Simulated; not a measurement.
Harmonic frequencies (cm⁻¹) at PBE0-D4/def2-TZVP from the program: 85, 204, 329, 348, 448, 469, 563, 684, 726, 864, 910, 953, 988, 1058, 1153, 1170, 1190, 1210, 1238, 1277, 1284, 1341, 1385, 1450, 1475, 3104, 3108, 3117, 3164, 3178.

Q: Which molecule is it?
A. `CC(F)OCF`
B. `FC1CC(F)(F)C1`
C. `FC1CCC1(F)F`
D. `CCOC(F)F`

A: C.

Wall times of runs on species here: PBE0-D4/def2-TZVP vibrational analysis (4 runs), 2.6 to 4.9 min each. They ran on 4 threads of Intel Xeon Platinum 8259CL (where recorded). Some shared hosts; development build.
